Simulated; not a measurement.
Results of a calculation; reference values are marked as such.
Og I, configuration [Rn] 5f14 6d10 7s2 7p6 (a chosen configuration; the ground configuration is not known). Level of theory: Dirac Kohn-Sham, PBEsol, spin-unpolarised, spherical densities, finite nucleus; Fermi nuclear charge, rms radius 6.14 fm (estimated from 0.836 A^(1/3) + 0.57 fm) (a radial shooting solver on a logarithmic mesh with Libxc functionals).

Unscreened Slater integrals over Kohn-Sham orbitals (cm^-1). Large and small components are both included.

integral,value
"F0(7p3/2,7p3/2)",66931
"F2(7p3/2,7p3/2)",36027
"F0(7p3/2,7p1/2)",76608
"G2(7p3/2,7p1/2)",31500
"F0(7p3/2,7s1/2)",79397
"G1(7p3/2,7s1/2)",30804
"F0(7p3/2,6d5/2)",82980
"F2(7p3/2,6d5/2)",26519
"G1(7p3/2,6d5/2)",9210.4
"G3(7p3/2,6d5/2)",7936.8
"F0(7p1/2,7p1/2)",94703
"F0(7p1/2,7s1/2)",101050
"G1(7p1/2,7s1/2)",68555
"F0(7p1/2,6d5/2)",110370
"G3(7p1/2,6d5/2)",25809
"F0(7s1/2,7s1/2)",109230
"F0(7s1/2,6d5/2)",122300
"G2(7s1/2,6d5/2)",42549
"F0(6d5/2,6d5/2)",147120
"F2(6d5/2,6d5/2)",79358
"F4(6d5/2,6d5/2)",54000

The run behind this took 0.18 s of wall time on one thread of AMD EPYC 7R43. The host was shared with other jobs, which can slow a run.
